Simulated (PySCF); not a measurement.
## Computed structure and properties of Eu(CO3)

System: Eu(CO3) (singlet in the valence; each metal's 4f electrons, 7 of them, lie in its core potential, out of spins and levels); start: template (C2v). Method: PySCF 2.14.0, RKS PBE0, Eu lcecp-0-SVP with ECP53, O def2-SVP, C def2-SVP; non-relativistic Hamiltonian with scalar-relativistic core potentials where named; density fitting; no spin-orbit coupling.

Input of the relaxation:

```python
mol = gto.M(atom='''
Eu     0.00000     0.00000    -0.86103
O      1.10000    -0.00000     1.54437
O     -1.10000     0.00000     1.54437
C      0.00000     0.00000     2.22437
O      0.00000     0.00000     3.47437''',
    basis={'Eu': 'lcecp-0-SVP', 'O': 'def2-SVP', 'C': 'def2-SVP'},
    ecp={'Eu': 'lcecp-0-SVP'},
    charge=0, spin=0)
mf = dft.RKS(mol, xc='PBE0')
mf.grids.atom_grid = (50, 194)  # f atoms: unpruned, at least (60, 302)
mf = mf.density_fit()  # fitting sets: Eu AutoAux, O def2-universal-JKFIT, C def2-universal-JKFIT
mf.conv_tol = 1e-08; mf.max_cycle = 55
mf.kernel(dm0)  # dm0: converged density of the start geometry
# quasi-Newton relaxation in Cartesian coordinates to a largest gradient under 0.00045 Eh/bohr, steps kept in the point group
```

Run from Python with OMP_NUM_THREADS=2; the lines above give its settings. Where DIIS fails, smearing, a level shift and second-order steps follow.
It took 49 s on 2 threads of Arm Neoverse V1, with other jobs on the host, from the converged density of the start.

Course of the relaxation:

```csv
step,energy above end (eV),largest force component within the symmetry (eV/Å)
0,1.6805,4.547
1,0.9162,4.235
2,0.0948,3.512
3,0.0209,0.967
4,0.0015,0.263
5,0.0001,0.100
6,0.0000,0.045
7,0.0000,0.001
```

Relaxed geometry (C2v):

```xyz
5

Eu    0.0000    0.0000   -0.4782
O     1.1110    0.0000    1.4186
O    -1.1110    0.0000    1.4186
C     0.0000    0.0000    2.1815
O     0.0000    0.0000    3.3859
```

```json
{"contact": "Eu1–O2 (CO3)", "Å": "2.198"}
```

On the finer grid (75, 302):

| Quantity | Value |
| --- | --- |
| HOMO | not given (4f levels lie in the core) |
| LUMO | not given (4f levels lie in the core) |
| Dipole about the centre of mass | 13.36 D |
| Set of Mulliken populations of Eu1 outside the core potential | s 2.17, p 6.08, d 0.75, f 0.04 |
| D3(BJ) dispersion energy (not in the energies) | -0.081 eV |

| atom | Mulliken (e) | Löwdin (e) | spin (e) |
| --- | --- | --- | --- |
| Eu1 | 0.97 | 0.88 | 0.00 |
| O2 | -0.55 | -0.36 | 0.00 |
| O3 | -0.55 | -0.36 | 0.00 |
| C4 | 0.42 | 0.05 | 0.00 |
| O5 | -0.29 | -0.22 | 0.00 |

The 4f levels lie in the core potential and are missing. Their spin isn't counted.

On the grid (50, 194), as all that follows. Harmonic modes: a minimum; lowest 103 cm⁻¹ (negative: unstable), highest 1869 cm⁻¹, zero-point energy 0.440 eV.

Rigid scan of CO3 along the line from its metal:

distance to the donors' midpoint (Å), energy (eV) and a bar:
```
     1.60      1.370 ##############################
     1.70      0.545 ############
     1.80      0.122 ###
     1.90      0.000 
     2.00      0.098 ##
     2.10      0.353 ########
     2.20      0.715 ################
     2.35      1.380 ##############################
```

One start shape was tried, so this needn't be the lowest isomer.

An lcecp potential fixes the number of 4f electrons, so in runs with it no electron can move into or out of that shell.
